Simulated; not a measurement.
Input:

Input:
```yaml
crystal:
  periodic: [false, false, false]
  atoms:
    - {symbol: Ge, position_ang: [-0.01667653, -0.02374786, -0.02936325]}
    - {symbol: H, position_ang: [0.55173632, -0.94519677, 1.07018852]}
    - {symbol: H, position_ang: [-1.12441123, 0.88709926, 0.54024778]}
    - {symbol: H, position_ang: [1.10632396, 0.81802910, -0.67081224]}
basis:
  gaussian:
    orbitals: def2-TZVP
hamiltonian:
  xc: {name: SVWN5}
magnetization: {spin_polarized: true, initial_magnetization: 1}
relax: {f_tol: 0.003, max_steps: 100}
```

### Question
What final total energy does it print?

### Answer
-2075.55731 Eh (SVWN5/def2-TZVP). The basis has 66 functions.
